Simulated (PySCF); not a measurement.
Isomers of C6H13NOSi, mass 143.077 u with the commonest isotopes. Method used: PBE0/pcSseg-1 in PySCF (dipole) on a GFN2-xTB geometry, gas phase. One conformer each, none proved a minimum here; rigid rotors.

Question: Order these by out-of-plane moment Σ m c² = (Ia + Ib − Ic)/2, smallest first.
A. `[CH3:1][CH:2]([CH3:3])[NH:4][Si@@H:5]1[CH:6]=[CH:7][CH2:8][O:9]1` with C1–C2–N4–Si5 88°, C2–N4–Si5–C6 -91°
B. `[CH3:1]/[CH:2]=[N:3]\[Si@H:4]([CH3:5])[CH2:6][C:7]([CH3:8])=[O:9]` with C2–N3–Si4–C5 -159°, N3–Si4–C6–C7 -4°, Si4–C6–C7–C8 93°
C. `[CH2:1]=[CH:2][C@H:3]([CH3:4])[NH:5][SiH2:6][C:7]([CH3:8])=[O:9]` with C1–C2–C3–C4 -117°, C2–C3–N5–Si6 146°, C3–N5–Si6–C7 175°, N5–Si6–C7–C8 177°
D. `[CH3:1][C@H:2]([OH:3])/[C:4](=[N:5]\[SiH3:6])[CH:7]1[CH2:8][CH2:9]1` with C1–C2–O3–H -179°, C1–C2–C4–N5 95°, C2–C4–C7–C8 -148°
E. `[NH2:1][CH2:2][CH2:3][SiH2:4][O:5][C@:6]12[CH2:7][C@H:8]1[CH2:9]2` with H–N1–C2–C3 60° and -59°, N1–C2–C3–Si4 -179°, C2–C3–Si4–O5 56°, C3–Si4–O5–C6 177°, Si4–O5–C6–C7 33°
F. `[H]/[N:5]=[CH:4]/[C@@H:3]([SiH2:2][CH3:1])[O:6][CH:7]1[CH2:8][CH2:9]1` with C1–Si2–C3–C4 -173°, Si2–C3–C4–N5 90°, Si2–C3–O6–C7 -160°, C3–O6–C7–C8 152°

Answer: C (17.00 u·Å²), A (27.71 u·Å²), E (40.45 u·Å²), F (45.16 u·Å²), D (57.69 u·Å²), B (77.67 u·Å²).

Question: Order these by rotational constant C, largest first.
A. `[CH3:1][C@H:2]([OH:3])/[C:4](=[N:5]\[SiH3:6])[CH:7]1[CH2:8][CH2:9]1` with C1–C2–O3–H -179°, C1–C2–C4–N5 95°, C2–C4–C7–C8 -148°
B. `[CH2:1]=[CH:2][C@H:3]([CH3:4])[NH:5][SiH2:6][C:7]([CH3:8])=[O:9]` with C1–C2–C3–C4 -117°, C2–C3–N5–Si6 146°, C3–N5–Si6–C7 175°, N5–Si6–C7–C8 177°
C. `[H]/[N:5]=[CH:4]/[C@@H:3]([SiH2:2][CH3:1])[O:6][CH:7]1[CH2:8][CH2:9]1` with C1–Si2–C3–C4 -173°, Si2–C3–C4–N5 90°, Si2–C3–O6–C7 -160°, C3–O6–C7–C8 152°
D. `[CH3:1]/[CH:2]=[N:3]\[Si@H:4]([CH3:5])[CH2:6][C:7]([CH3:8])=[O:9]` with C2–N3–Si4–C5 -159°, N3–Si4–C6–C7 -4°, Si4–C6–C7–C8 93°
E. `[NH2:1][CH2:2][CH2:3][SiH2:4][O:5][C@:6]12[CH2:7][C@H:8]1[CH2:9]2` with H–N1–C2–C3 60° and -59°, N1–C2–C3–Si4 -179°, C2–C3–Si4–O5 56°, C3–Si4–O5–C6 177°, Si4–O5–C6–C7 33°
F. `[CH3:1][CH:2]([CH3:3])[NH:4][Si@@H:5]1[CH:6]=[CH:7][CH2:8][O:9]1` with C1–C2–N4–Si5 88°, C2–N4–Si5–C6 -91°

Answer: D (861.0 MHz), A (778.8 MHz), C (682.3 MHz), F (644.6 MHz), E (548.3 MHz), B (536.3 MHz).

Question: Order these by rotational constant A, largest first.
A. `[CH2:1]=[CH:2][C@H:3]([CH3:4])[NH:5][SiH2:6][C:7]([CH3:8])=[O:9]` with C1–C2–C3–C4 -117°, C2–C3–N5–Si6 146°, C3–N5–Si6–C7 175°, N5–Si6–C7–C8 177°
B. `[CH3:1][CH:2]([CH3:3])[NH:4][Si@@H:5]1[CH:6]=[CH:7][CH2:8][O:9]1` with C1–C2–N4–Si5 88°, C2–N4–Si5–C6 -91°
C. `[CH3:1][C@H:2]([OH:3])/[C:4](=[N:5]\[SiH3:6])[CH:7]1[CH2:8][CH2:9]1` with C1–C2–O3–H -179°, C1–C2–C4–N5 95°, C2–C4–C7–C8 -148°
D. `[CH3:1]/[CH:2]=[N:3]\[Si@H:4]([CH3:5])[CH2:6][C:7]([CH3:8])=[O:9]` with C2–N3–Si4–C5 -159°, N3–Si4–C6–C7 -4°, Si4–C6–C7–C8 93°
E. `[H]/[N:5]=[CH:4]/[C@@H:3]([SiH2:2][CH3:1])[O:6][CH:7]1[CH2:8][CH2:9]1` with C1–Si2–C3–C4 -173°, Si2–C3–C4–N5 90°, Si2–C3–O6–C7 -160°, C3–O6–C7–C8 152°

Answer: B (3361 MHz), A (2856 MHz), C (1729 MHz), E (1554 MHz), D (1400 MHz).

```
                      SMILES  point group  Ia (u·Å²)  Ib (u·Å²)  Ic (u·Å²)      κ  μa (D)  μb (D)  μc (D)
        CC(C)N[Si@@H]1C=CCO1           C1     150.39     689.00     783.97  -0.93    0.17    1.42    0.79
[H]/N=C/[C@H](OC1CC1)[SiH2]C           C1     325.25     505.81     740.73  -0.27    1.02    0.03    0.52
 C[C@H](O)/C(=N\[SiH3])C1CC1           C1     292.37     471.93     648.91  -0.38    1.64    2.07    0.94
      C/C=N\[Si@H](C)CC(C)=O           C1     361.10     381.22     586.99   0.73    1.29    0.06    0.10
   NCC[SiH2]O[C@]12C[C@H]1C2           C1     148.92     853.73     921.76  -0.97    0.04    1.50    1.36
    C=C[C@H](C)N[SiH2]C(C)=O           C1     176.97     799.34     942.31  -0.92    0.01    1.95    0.03
```

Run times: 6 timed runs behind this (PBE0/pcSseg-1 NMR shielding; inputs of 22 atoms) took 50 s to 1.9 min of wall time each (median 86 s), on one thread of various Arm Neoverse processors. The hosts were shared with other jobs, which can slow a run.
